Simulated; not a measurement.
Input (B97M-V/def2-TZVPD):

Input:
```yaml
crystal:
  periodic: [false, false, false]
  atoms:
    - {symbol: C, position_ang: [-0.74598462, 0.07954784, 0.23255547]}
    - {symbol: F, position_ang: [0.73298763, -0.10811036, -0.07052530]}
    - {symbol: H, position_ang: [-0.92133566, 1.08748682, -0.22113066]}
    - {symbol: H, position_ang: [-1.19964527, -0.59178060, -0.53947446]}
basis:
  gaussian:
    orbitals: def2-TZVPD
hamiltonian:
  xc: {name: B97M-V}
total_charge: -1
output: {forces: true}
```

End of the output:

```
mean field: 0.22 GiB planned
mean field evaluation 1: about -3775.5507 eV, gradient 7.3e1 eV
mean field evaluation 2: about -3743.1999 eV, gradient 1.3e2 eV
mean field evaluation 4: about -3784.4538 eV, gradient 1.4e1 eV
mean field evaluation 8: about -3785.0032 eV, gradient 3.3e-1 eV
mean field evaluation 16: about -3785.0033 eV, gradient 2.3e-5 eV
mean field -3785.00331392 eV, -139.0963062192 hartree, gradient 2.3e-5 eV, S^2 0.000000; 0 other end points of the search recorded, 0 dependent functions left out
the calculation of the forces begins
reference -3785.00336846 eV, -139.0963082233 hartree; 9, 9 occupied and 86, 86 virtual orbitals, 473 factors
Total energy: -3785.00336846 eV, -139.0963082233 hartree
Atom 0 at    -0.745985     0.079548     0.232555 Å, force     0.083518     0.002276    -0.085019 eV/Å
Atom 1 at     0.732988    -0.108110    -0.070525 Å, force    -0.169528     0.025411     0.014166 eV/Å
Atom 2 at    -0.921336     1.087487    -0.221131 Å, force     0.028695    -0.100187     0.019058 eV/Å
Atom 3 at    -1.199645    -0.591781    -0.539474 Å, force     0.057315     0.072500     0.051795 eV/Å
Dipole moment:     0.337431     0.019425    -0.397461 e Å
```
